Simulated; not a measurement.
Results of a calculation; reference values are marked as such.
The mean radii <r> (bohr) of the occupied orbitals of an atom or ion are listed with their occupations. Level of theory: Dirac Kohn-Sham, BLYP, spin-unpolarised, spherical densities, finite nucleus; Fermi nuclear charge, rms radius of each element as measured or else 0.836 A^(1/3) + 0.57 fm (a radial shooting solver on a logarithmic mesh with Libxc functionals).

| orbital | occ. | <r> |
|---|---|---|
| 1s1/2 | 2 | 0.01457 |
| 2s1/2 | 2 | 0.06045 |
| 2p1/2 | 2 | 0.04920 |
| 2p3/2 | 4 | 0.05888 |
| 3s1/2 | 2 | 0.1571 |
| 3p1/2 | 2 | 0.1479 |
| 3p3/2 | 4 | 0.1654 |
| 3d3/2 | 4 | 0.1429 |
| 3d5/2 | 6 | 0.1482 |
| 4s1/2 | 2 | 0.3425 |
| 4p1/2 | 2 | 0.3414 |
| 4p3/2 | 4 | 0.3762 |
| 4d3/2 | 4 | 0.3743 |
| 4d5/2 | 6 | 0.3848 |
| 4f5/2 | 6 | 0.3760 |
| 4f7/2 | 8 | 0.3811 |
| 5s1/2 | 2 | 0.6916 |
| 5p1/2 | 2 | 0.7131 |
| 5p3/2 | 3 | 0.7706 |

Name the element and its charge. Open shells, if any, fill j = l - 1/2 first.

Answer. Z = 88, radium, charge +21: Ra21+ in [Kr] 4d10 4f14 5s2 5p5. The 1s radius gives Z: for a bare nucleus <r> = (2 gamma + 1)/(2Z) with gamma = sqrt(1 - (Z/c)^2), 0.01439 bohr for Z = 88, and screening makes it slightly larger (0.01457 here). The occupations add up to 67, and the charge is Z minus that.

Run time: the run behind this took 0.11 s of wall time on one thread (processor not recorded).
